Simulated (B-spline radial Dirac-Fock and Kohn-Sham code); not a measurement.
These are calculated numbers from a radial finite-basis atomic code; the model is Dirac-Fock ΔSCF + Breit + QED. Free neutral atoms.

Task: Order these X-ray lines by photon energy, lowest first.
A. Pa Lβ1
B. Np Lβ6
C. Ac Lγ1
D. W Lγ1
E. Pb Lβ15
F. Zr Kβ1

Result: D (11283.2 eV), E (12595.9 eV), B (16101.2 eV), A (16702.7 eV), F (17663.4 eV), C (18401.2 eV).
